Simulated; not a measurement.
One change: `[CH3][Sn]([OH])([OH])[OH]` becomes `[OH][Sn]([OH])([OH])[Cl]`.

PBE0-D4/def2-TZVP geometries, multiplicity 1. Each molecule was computed in one conformer, which needn't be the lowest.

Elements past krypton have def2 core potentials.

```csv
property,`[CH3][Sn]([OH])([OH])[OH]`
zero-point energy (PBE0-D4/def2-TZVP) / kJ/mol,198.8
HOMO–LUMO gap (PBE/def2-TZVPP) / eV,5.07
LUMO energy (B3LYP/def2-TZVPP) / eV,-1.12
HOMO energy (B3LYP/def2-TZVPP) / eV,-8.12
size of the dipole moment (B3LYP/def2-TZVPP) / D,0.37
HOMO energy (ωB97M-V/def2-TZVPP) / eV,-10.73
```

Problem. What does the change do to each property? (Best estimate.)

Solution. The program gave:
```json
{"property": "zero-point energy (PBE0-D4/def2-TZVP) / kJ/mol", "`[OH][Sn]([OH])([OH])[Cl]`": "107.0", "shift": "-91.8"}
{"property": "HOMO–LUMO gap (PBE/def2-TZVPP) / eV", "`[OH][Sn]([OH])([OH])[Cl]`": "4.58", "shift": "-0.49"}
{"property": "LUMO energy (B3LYP/def2-TZVPP) / eV", "`[OH][Sn]([OH])([OH])[Cl]`": "-2.36", "shift": "-1.24"}
{"property": "HOMO energy (B3LYP/def2-TZVPP) / eV", "`[OH][Sn]([OH])([OH])[Cl]`": "-9.01", "shift": "-0.89"}
{"property": "size of the dipole moment (B3LYP/def2-TZVPP) / D", "`[OH][Sn]([OH])([OH])[Cl]`": "1.34", "shift": "0.97"}
{"property": "HOMO energy (ωB97M-V/def2-TZVPP) / eV", "`[OH][Sn]([OH])([OH])[Cl]`": "-11.73", "shift": "-1.00"}
```

With PBE0 the HOMO falls by 0.92 eV and the LUMO falls by 1.26 eV, so the gap narrows by about 0.34 eV. PBE moves the HOMO by -0.77 eV and ωB97M-V by -1.00 eV. The zero-point energy changes by -91.8 kJ/mol with -9 modes. Dipoles are sizes alone; their direction can turn.

B3LYP here is the variant with VWN-RPA as its local correlation; programs differ in this.

Wall-clock times of runs on species here (8 to 11 atoms): PBE0-D4/def2-TZVPP single point (2 runs), 2.3 to 12 s each; B97M-V/def2-TZVPP single point (2 runs), 6.5 to 19 s each; wB97M-V/def2-TZVPP single point (2 runs), 9 to 34 s each; PBE0-D4/def2-TZVP relaxation (2 runs), 40 s to 1.7 min each; PBE0-D4/def2-TZVP vibrational analysis (2 runs), 2.2 to 6.7 min each. They ran on 4 threads of Arm Neoverse V2 or Intel Xeon at 2.5 GHz. The hosts were shared, and the program was a development build.
